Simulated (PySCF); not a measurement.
Spinor energies of U⁸⁷⁺ (uranium, charge +87)

Start: [He] 2s2 2p1; 2p1/2 filled at m_j = +1/2. Calculated with PySCF 2.14 in an uncontracted even-tempered set (16 s from 88 bohr⁻², ratio 2.4; 13 p from 110 bohr⁻², ratio 2.4; 5 d from 360 bohr⁻², ratio 2.6; 4 f from 540 bohr⁻², ratio 2.6): generalised Hartree-Fock with the X2C-1e Hamiltonian and a Gaussian nucleus; one run each with spin-orbit coupling (SO) switched off, then screened by Boettger's factors.

```csv
spinor shell,electrons,"ε, spin-free (eV)","ε, screened SO (eV)",weight of nominal j (screened SO),"rms radius, screened SO (bohr)"
1s1/2,2,-128065.6,-127973.9,1.000,0.0152
2s1/2,2,-32013.3,-31984.7,1.000,0.0598
2p1/2,1,-28636.0,-31683.9,1.000,0.0497
```

```tsv
quantity	spin-free	screened SO
E (hartree)	-13084.01329	-13196.00850
M_J	1/2	1/2
⟨J²⟩	0.750	0.750
⟨L²⟩	2.000	2.000
⟨S²⟩	0.750	0.750
```

Each row is a mean over spinors that exchange with the open shell spreads.

Breit and QED terms are absent; they matter most for the inner s and p1/2 levels.

Densities and radii are taken from the X2C orbitals without a picture-change correction, which distorts them close to the nucleus.

Without spin-orbit coupling the j labels of p, d and f shells carry no meaning; the spin-free column gives the mean over the occupied spinors of each nl shell.
